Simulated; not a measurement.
Results of a calculation; reference values are marked as such.
The nobelium ion No78+, 24 electrons, occupied as [Ne] 3s1 3p6 3d6 4s1 (not the ground configuration).

Code: a radial shooting solver on a logarithmic mesh with Libxc functionals. Model: scalar-relativistic Kohn-Sham, HCTH/407, spin-polarised, spherical densities, finite nucleus; open shells are filled with parallel spins first (spin-orbit coupling, left out, can overturn this in heavy ions); Fermi nuclear charge, rms radius 5.9 fm (estimated from 0.836 A^(1/3) + 0.57 fm).

Energy parts (hartree):
| part | energy |
|---|---|
| total | -29426.6119 |
| kinetic | 37719.2842 |
| electron-nucleus | -70068.5883 |
| Hartree | 3251.1526 |
| exchange-correlation | -328.4603 |

Orbitals (lengths in bohr, moments of r in powers of bohr; <r^-3> diverges for s and p1/2; r(90%) holds 90 % of the orbital's charge):
[
 {"orbital": "1s up", "occ.": "1", "eigenvalue (hartree)": "-5746.159", "r(90%)": "0.0218", "<r^-3>": "-"},
 {"orbital": "1s down", "occ.": "1", "eigenvalue (hartree)": "-5745.717", "r(90%)": "0.0218", "<r^-3>": "-"},
 {"orbital": "2s up", "occ.": "1", "eigenvalue (hartree)": "-1305.572", "r(90%)": "0.0762", "<r^-3>": "-"},
 {"orbital": "2s down", "occ.": "1", "eigenvalue (hartree)": "-1304.269", "r(90%)": "0.0761", "<r^-3>": "-"},
 {"orbital": "2p up", "occ.": "3", "eigenvalue (hartree)": "-1087.152", "r(90%)": "0.0764", "<r^-3>": "75490"},
 {"orbital": "2p down", "occ.": "3", "eigenvalue (hartree)": "-1085.949", "r(90%)": "0.0764", "<r^-3>": "75640"},
 {"orbital": "3s up", "occ.": "1", "eigenvalue (hartree)": "-491.6045", "r(90%)": "0.179", "<r^-3>": "-"},
 {"orbital": "3s down", "occ.": "0", "eigenvalue (hartree)": "-489.6644", "r(90%)": "0.179", "<r^-3>": "-"},
 {"orbital": "3p up", "occ.": "3", "eigenvalue (hartree)": "-430.4647", "r(90%)": "0.189", "<r^-3>": "21030"},
 {"orbital": "3p down", "occ.": "3", "eigenvalue (hartree)": "-428.6111", "r(90%)": "0.189", "<r^-3>": "20940"},
 {"orbital": "3d up", "occ.": "5", "eigenvalue (hartree)": "-390.6791", "r(90%)": "0.175", "<r^-3>": "2139"},
 {"orbital": "3d down", "occ.": "1", "eigenvalue (hartree)": "-388.5220", "r(90%)": "0.175", "<r^-3>": "2135"},
 {"orbital": "4s up", "occ.": "1", "eigenvalue (hartree)": "-250.7407", "r(90%)": "0.333", "<r^-3>": "-"},
 {"orbital": "4s down", "occ.": "0", "eigenvalue (hartree)": "-249.6473", "r(90%)": "0.333", "<r^-3>": "-"}
]

The highest occupied level is 4s up at -6823.0 eV. The configuration is held as typed, so some empty levels lie below it. Spin moment in Bohr magnetons: 6. The electron density at the nucleus is 1.604e+07 e/bohr^3 (large components only).

Cost: the calculation behind this needed 0.21 s (wall time) on one thread (processor not recorded).
